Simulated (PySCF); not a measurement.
Al2(mu-OH)2(Br)4 (Al2Br4H2O2), SMILES [OH][Al]([Br])[Br].[OH][Al]([Br])[Br] (of the two monomers; the molecule is their bridged dimer), neutral, multiplicity 1.

Geometry: B3LYP-D3(BJ)/def2-SVP. The geometry has at least one imaginary mode, so it is a saddle point at that level. The isomer is the one that the SMILES or the coordinates give; other isomers of the formula were not compared. The values are those of a single conformer.

These are M06-2X/def2-SVP in PySCF values and carry that method's errors.

Gas-phase values at a fixed geometry.

```
Property                                                                                                          Result
---------------------------------------------------------------------------------------------  -------------------------
total energy                                                                                        -10932.21610 hartree
point group                                                                                                          D2h
highest occupied level                                                                                          -9.50 eV
lowest empty level                                                                                              -0.08 eV
orbital gap                                                                                                      9.42 eV
dipole moment                                                                                                     0.00 D
quadrupole, principal values (traceless, Buckingham form, about the centre of nuclear charge)  -18.08, -10.19, 28.27 D·Å
mean static polarisability                                                                        100.4 bohr³ (14.88 Å³)
polarisability, principal values                                                                74.8, 105.0, 121.5 bohr³
```
